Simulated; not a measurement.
Results of a calculation; reference values are marked as such.
Ru I, 44 electrons, occupied as [Kr] 4d7 5s1. Code: a radial shooting solver on a logarithmic mesh with Libxc functionals. Model: scalar-relativistic Kohn-Sham, PBE, spin-unpolarised, spherical densities, finite nucleus; Fermi nuclear charge, rms radius 4.4809 fm.

Local quantities along the radius. ELF = 1/(1 + alpha^2) is the electron localisation function; alpha = (tau - tau_W)/tau_unif compares the Pauli kinetic energy density with that of the uniform gas; -r V(r) is the screened charge that the Kohn-Sham potential presents (atomic units). tau is taken from the large components.

| r (bohr) | ELF | alpha | -r V(r) |
|---|---|---|---|
| 0.001814 | 1.000 | 0.02217 | 43.66 |
| 0.002458 | 0.999 | 0.02317 | 43.53 |
| 0.003359 | 0.999 | 0.02524 | 43.34 |
| 0.004552 | 0.999 | 0.02882 | 43.08 |
| 0.006219 | 0.999 | 0.03517 | 42.73 |
| 0.008428 | 0.998 | 0.04620 | 42.27 |
| 0.01151 | 0.995 | 0.06791 | 41.65 |
| 0.0156 | 0.987 | 0.1127 | 40.85 |
| 0.02132 | 0.953 | 0.2230 | 39.79 |
| 0.02889 | 0.799 | 0.5022 | 38.47 |
| 0.03947 | 0.442 | 1.124 | 36.78 |
| 0.05349 | 0.314 | 1.477 | 34.76 |
| 0.07308 | 0.543 | 0.9181 | 32.33 |
| 0.09904 | 0.757 | 0.5668 | 29.54 |
| 0.1353 | 0.666 | 0.7077 | 26.24 |
| 0.1834 | 0.318 | 1.463 | 22.68 |
| 0.2505 | 0.462 | 1.080 | 18.91 |
| 0.3395 | 0.759 | 0.5630 | 15.25 |
| 0.4638 | 0.668 | 0.7055 | 11.78 |
| 0.6286 | 0.199 | 2.003 | 8.770 |
| 0.8588 | 0.521 | 0.9584 | 6.277 |
| 1.164 | 0.743 | 0.5884 | 4.167 |
| 1.59 | 0.510 | 0.9793 | 2.527 |
| 2.155 | 0.249 | 1.738 | 1.543 |
| 2.944 | 0.186 | 2.092 | 0.9935 |
| 3.99 | 0.170 | 2.207 | 0.6714 |
| 5.451 | 0.110 | 2.844 | 0.4677 |
| 7.387 | 0.036 | 5.208 | 0.3274 |
| 10.09 | 0.003 | 17.16 | 0.1499 |

On this mesh the ELF has minima near r = 0.053, 0.22, 0.63 bohr, which separate the shells, and maxima near 0.12 (0.76), 0.40 (0.77), 1.2 (0.74).

Timing: the calculation behind this took 0.12 s of wall time on one thread of Arm Neoverse V2. The host was shared with other jobs.
